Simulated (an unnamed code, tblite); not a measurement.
Cost and result up the ladder for (CuMe)2 ring (C₂H₆Cu₂) (10 atoms). The state is a singlet with charge 0. Geometry: PBE0-D4/def2-SVP.

```xyz
10

Cu   -0.3822   -0.7870    0.5849
C     1.4608   -0.8681   -0.8042
Cu    0.4520    0.8578   -0.6634
C    -1.4725    0.8583    0.8167
H     2.5081   -0.7424   -0.4838
H     1.4613   -1.2435   -1.8408
H     1.1183   -1.7692   -0.2072
H    -2.5189    0.7111    0.5012
H    -1.4760    1.2106    1.8618
H    -1.1508    1.7724    0.2348
```

The unnamed code on 4 threads of Arm Neoverse V2 on a shared host; xTB runs through tblite. Times are rough, summed over both states, and most runs start from the orbitals of an earlier one. PBE0-D4/def2-TZVP serves as the yardstick here, not as an exact answer. The other state is a triplet.

The xTB rows come from tblite.

xTB has no spin-polarisation term.

| level | functions | wall time | vertical triplet (eV) | difference from PBE0-D4/def2-TZVP (eV) |
| --- | --- | --- | --- | --- |
| GFN2-xTB | 32 | - | 4.41 | 2.24 |
| GFN1-xTB | 38 | - | 3.20 | 1.03 |
| PBE-D4/def2-TZVP | 188 | 7.2 s | 1.82 | -0.36 |
| PBE0-D4/def2-TZVP | 188 | 13 s | 2.17 | 0.00 |
| r2SCAN-D4/def2-TZVP (with forces) | 188 | 19 s | 1.76 | -0.41 |
